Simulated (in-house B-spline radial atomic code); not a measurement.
## Binding energies in U XXV (U24+)

NIST's tabulated ground configuration is [Xe] 4f14; each binding energy is the energy of the ion with one electron taken from that subshell, relaxed, less that of the parent. Method: Dirac-Hartree-Fock, average of configuration, Fermi nucleus of rms radius 5.8571 fm. Calculated with a B-spline radial code for spherical atoms. Energies include first-order Breit, QED and recoil terms.

```tsv
subshell	X-ray name	binding energy (eV)	-ε (eV)	relaxation (eV)
1s	K	116206	117033.9	91.6
2s	L1	22375.4	22527.6	50.1
2p1/2	L2	21561	21718.6	55.8
2p3/2	L3	17778.1	17886.2	49.8
3s	M1	6155.9	6201.8	23.9
3p1/2	M2	5788.8	5835.3	25.4
3p3/2	M3	4907.7	4941.5	22.3
3d3/2	M4	4329.8	4363.8	25.8
3d5/2	M5	4153.3	4183.7	24.7
4s	N1	2029.6	2041.9	6.6
4p1/2	N2	1863	1874.9	6.8
4p3/2	N3	1628.9	1636.9	5.4
4d3/2	N4	1361.8	1369.0	5.8
4d5/2	N5	1318.4	1324.6	5.3
4f5/2	N6	968.8	975.0	6.1
4f7/2	N7	957.8	963.4	5.9
5s	O1	857.7	860.1	0.8
5p1/2	O2	783.2	785.4	0.8
5p3/2	O3	717.3	718.6	0.6
```

Relaxation = -ε minus the binding energy without Breit, QED and recoil terms.

(1) What does it cost to remove both a 1s and a 4d5/2 electron?

(2) What does it cost to remove both a 4f7/2 and a 5s electron?

(3) What does it cost to remove two 1s electrons?

## Answers

(1) 117600 eV, which is 72.63 eV more than the two single binding energies together.

(2) 1857.2 eV, which is 41.79 eV more than the two single binding energies together.

(3) 234460 eV, which is 2050 eV more than the two single binding energies together.

Timing: 25 timed runs behind this took 0.71 to 1.1 s of wall time each (median 0.76 s), on one thread (processor not recorded).
